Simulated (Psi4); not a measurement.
H₃OSi, charge +1, singlet, geometry from GFN2-xTB; MP2/pcseg-1 (Psi4).

Starting point, a job that works:

Psi4 was given this input:
```
memory 2 GB

molecule mol {
1 1
O     0.968061   -0.292747   -0.018010
Si   -0.526718    0.137832    0.008496
H     1.907151   -0.081403   -0.005379
H    -0.914602    1.533462    0.093401
H    -1.362990   -1.039731   -0.062880
}

set {
  basis pcseg-1
  reference rhf
}

energy('mp2')
print_variables()
```

It converges to -365.50731 Eh.

Edit:
```diff
 1 1
-O     0.968061   -0.292747   -0.018010
-Si   -0.526718    0.137832    0.008496
-H     1.907151   -0.081403   -0.005379
-H    -0.914602    1.533462    0.093401
-H    -1.362990   -1.039731   -0.062880
+O     0.96806077   -0.29274694   -0.01801030
+Si   -0.52671752    0.13783196    0.00849571
+H     1.90715119   -0.08140312   -0.00537859
+H     1.90715119   -0.08140312   -0.00537859
+H    -0.91460201    1.53346203    0.09340103
+H    -1.36299003   -1.03973089   -0.06287995
 }
```

Predict the outcome of the edited job.

The line of atom 3 was pasted twice. The program stops before any SCF cycle: `qcelemental.exceptions.ValidationError: Following atoms are too close: [(2, np.int64(3), np.float64(0.0))]`.

Edit:
```diff
 1 1
-O     0.968061   -0.292747   -0.018010
-Si   -0.526718    0.137832    0.008496
-H     1.907151   -0.081403   -0.005379
-H    -0.914602    1.533462    0.093401
-H    -1.362990   -1.039731   -0.062880
+O     0.96806077   -0.29274694   -0.01801030
+Si   -0.52671752    0.13783196    0.00849571
+H     1,90715119   -0.08140312   -0.00537859
+H    -0.91460201    1.53346203    0.09340103
+H    -1.36299003   -1.03973089   -0.06287995
 }
```

Predict the outcome of the edited job.

A coordinate of atom 3 has a decimal comma. The program stops before any SCF cycle: `qcelemental.exceptions.MoleculeFormatError: Unprocessable Molecule remnants under [psi4, xyz, xyz+, psi4+]:`.

Edit:
```diff
   reference rhf
+  docc [13, 1]
 }
```

Predict the outcome of the edited job.

docc doesn't fit the electrons and irreps. The program stops before any SCF cycle: `Fatal Error: Input DOCC array has the wrong dimensions`.
